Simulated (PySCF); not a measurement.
C₂H₆BF₃O, charge -1, doublet, at the geometry of the source list (a state made from the parent by changing its charge; the spin is typed, not shown lowest) (in this run its highest filled SCF level lies above zero, so its values depend strongly on the basis, on diffuse functions most of all); B3LYP/STO-3G in PySCF.

Input for PySCF:
```python
from pyscf import gto, scf, dft

mol = gto.M(
    atom='''
B    -0.844900   -0.569300    1.195100
F    -0.126400    0.229000    2.011500
F    -0.594300   -1.876400    1.329600
F    -2.132100   -0.225400    1.079800
C     1.113900   -0.680500   -0.549400
O    -0.215900   -0.204100   -0.369200
C    -0.346800    1.181800   -0.669800
H     1.808100   -0.168100    0.122100
H     1.107400   -1.744700   -0.323000
H     1.408800   -0.520900   -1.588300
H    -0.104900    1.340400   -1.722400
H     0.310000    1.784000   -0.036400
H    -1.382900    1.454300   -0.479600
''',
    basis='sto-3g',
    charge=-1,
    spin=1,
    verbose=4,
)

mf = dft.UKS(mol)
mf.xc = 'b3lyp'
mf.init_guess = 'vsap'
mf.kernel()
mf.analyze()
```

### Question
Write the output that PySCF gives for this input, abridged.

### Answer

```
PySCF version 2.14.0

[INPUT] verbose = 4
[INPUT] num. atoms = 13
[INPUT] num. electrons = 59
[INPUT] charge = -1
[INPUT] spin (= nelec alpha-beta = 2S) = 1
[INPUT] symmetry False subgroup None
[INPUT] Mole.unit = angstrom
[INPUT] Symbol           X                Y                Z      unit          X                Y                Z       unit  Magmom
[...]
nuclear repulsion = 351.375981681705
number of shells = 27
number of NR pGTOs = 123
number of NR cGTOs = 41
basis = sto-3g
ecp = {}

******** <class 'pyscf.dft.uks.UKS'> ********
method = UKS
initial guess = vsap
damping factor = 0
level_shift factor = 0
DIIS = <class 'pyscf.scf.diis.CDIIS'>
diis_start_cycle = 1
diis_space = 8
diis_damp = 0
SCF conv_tol = 1e-09
SCF conv_tol_grad = None
SCF max_cycles = 50
direct_scf = True
direct_scf_tol = 1e-13
number electrons alpha = 30  beta = 29
XC library pyscf.dft.libxc version 7.1.2
    S. Lehtola, C. Steigemann, M. J. T. Oliveira, and M. A. L. Marques,  SoftwareX 7, 1–5 (2018)
XC functionals = b3lyp
    P. J. Stephens, F. J. Devlin, C. F. Chabalowski, and M. J. Frisch,  J. Phys. Chem. 98, 11623 (1994)
radial grids:
    Treutler-Ahlrichs [JCP 102, 346 (1995); DOI:10.1063/1.469408] (M4) radial grids

becke partition: Becke, JCP 88, 2547 (1988); DOI:10.1063/1.454033
pruning grids: <function nwchem_prune>
grids dens level: 3
symmetrized grids: False
atomic radii adjust function: <function treutler_atomic_radii_adjust>
small_rho_cutoff = 0
Set gradient conv threshold to 3.16228e-05
tot grids = 158000

init E= -471.402927953447
cycle= 1 E= -471.445496749222  delta_E= -0.0426  |g|= 1.28  |ddm|= 4.96
cycle= 2 E= -471.204977653134  delta_E= 0.241  |g|=  1.4  |ddm|= 5.15
cycle= 3 E= -472.565469632547  delta_E= -1.36  |g|= 0.12  |ddm|= 2.35
cycle= 4 E= -472.575831840618  delta_E= -0.0104  |g|= 0.0712  |ddm|= 0.488
cycle= 5 E= -472.578975154633  delta_E= -0.00314  |g|= 0.027  |ddm|= 0.229
cycle= 6 E= -472.57946585293  delta_E= -0.000491  |g|= 0.00637  |ddm|= 0.0704
cycle= 7 E= -472.579497684284  delta_E= -3.18e-05  |g|= 0.00253  |ddm|= 0.0211
cycle= 8 E= -472.579503939155  delta_E= -6.25e-06  |g|= 0.000308  |ddm|= 0.0111
cycle= 9 E= -472.579504072181  delta_E= -1.33e-07  |g|= 0.000179  |ddm|= 0.00195
cycle= 10 E= -472.579504098739  delta_E= -2.66e-08  |g|= 4.71e-05  |ddm|= 0.000432
cycle= 11 E= -472.579504101393  delta_E= -2.65e-09  |g|= 1.07e-05  |ddm|= 0.000201
cycle= 12 E= -472.579504101539  delta_E= -1.47e-10  |g|= 4.77e-06  |ddm|= 5.05e-05
Extra cycle  E= -472.579504101548  delta_E= -9.09e-12  |g|= 4.39e-06  |ddm|= 1.47e-05
converged SCF energy = -472.579504101548  <S^2> = 0.75271878  2S+1 = 2.0027169
**** SCF Summaries ****
Total Energy =                        -472.579504101548366
Nuclear Repulsion Energy =             351.375981681704786
One-electron Energy =                -1372.277379940676610
Two-electron Energy =                  548.321894157423458
Two-electron Coulomb Energy =          606.606295643875796
DFT Exchange-Correlation Energy =      -58.284401486452339
**** MO energy ****
                             alpha | beta                alpha | beta
[...]
To work with the spin densities directly, `use mulliken_meta_spin()` only printing them here.

 ** Mulliken spin pop alpha/beta on meta-lowdin orthogonal AOs **
 ** Mulliken Spin Density (per AO)  **
spin_pop of  0 B 1s        0.00001
spin_pop of  0 B 2s        0.02474
spin_pop of  0 B 2px       0.00801
spin_pop of  0 B 2py       0.00295
spin_pop of  0 B 2pz       0.06621
spin_pop of  1 F 1s        0.00000
spin_pop of  1 F 2s        0.00032
spin_pop of  1 F 2px       0.00068
spin_pop of  1 F 2py      -0.00032
spin_pop of  1 F 2pz       0.00887
spin_pop of  2 F 1s        0.00000
spin_pop of  2 F 2s        0.00068
spin_pop of  2 F 2px       0.00065
spin_pop of  2 F 2py       0.00101
spin_pop of  2 F 2pz       0.01130
spin_pop of  3 F 1s        0.00000
spin_pop of  3 F 2s        0.00073
spin_pop of  3 F 2px       0.00373
spin_pop of  3 F 2py      -0.00033
spin_pop of  3 F 2pz       0.00987
spin_pop of  4 C 1s       -0.00001
spin_pop of  4 C 2s        0.02639
spin_pop of  4 C 2px       0.24517
spin_pop of  4 C 2py       0.02960
spin_pop of  4 C 2pz       0.01710
spin_pop of  5 O 1s        0.00007
spin_pop of  5 O 2s        0.19031
spin_pop of  5 O 2px       0.06810
spin_pop of  5 O 2py       0.03054
spin_pop of  5 O 2pz       0.00063
spin_pop of  6 C 1s       -0.00001
spin_pop of  6 C 2s        0.02619
spin_pop of  6 C 2px       0.01140
spin_pop of  6 C 2py       0.25403
spin_pop of  6 C 2pz       0.02419
spin_pop of  7 H 1s       -0.00736
spin_pop of  8 H 1s       -0.01407
spin_pop of  9 H 1s       -0.00990
spin_pop of  10 H 1s       -0.01042
spin_pop of  11 H 1s       -0.00696
spin_pop of  12 H 1s       -0.01411
 ** Mulliken Spin Density (per atom)  **
spin density of  0 B =      0.10193
spin density of  1 F =      0.00956
spin density of  2 F =      0.01364
spin density of  3 F =      0.01400
spin density of  4 C =      0.31825
spin density of  5 O =      0.28964
spin density of  6 C =      0.31579
spin density of  7 H =     -0.00736
spin density of  8 H =     -0.01407
spin density of  9 H =     -0.00990
spin density of  10 H =     -0.01042
spin density of  11 H =     -0.00696
spin density of  12 H =     -0.01411
 ** Mulliken pop alpha/beta on meta-lowdin orthogonal AOs **
 ** Mulliken pop       alpha | beta **
In total            30.00000 | 29.00000
 ** Mulliken atomic charges   ( Nelec_alpha | Nelec_beta ) **
charge of  0B =     -0.00613  (     2.55403      2.45210 )
charge of  1F =     -0.18000  (     4.59478      4.58522 )
charge of  2F =     -0.17191  (     4.59278      4.57913 )
charge of  3F =     -0.17299  (     4.59349      4.57949 )
charge of  4C =     -0.14627  (     3.23226      2.91401 )
charge of  5O =     -0.11836  (     4.20400      3.91436 )
charge of  6C =     -0.14532  (     3.23056      2.91476 )
charge of  7H =     -0.01444  (     0.50354      0.51090 )
charge of  8H =      0.00341  (     0.49126      0.50533 )
charge of  9H =     -0.01924  (     0.50467      0.51457 )
charge of  10H =     -0.01927  (     0.50443      0.51485 )
charge of  11H =     -0.01348  (     0.50326      0.51022 )
charge of  12H =      0.00400  (     0.49094      0.50505 )

WARN: System has nonzero charge -1; the dipole moment is origin-dependent.
Location of origin: [0. 0. 0.]

Dipole moment(X, Y, Z, Debye):  1.90101,  1.28587, -2.47563
```
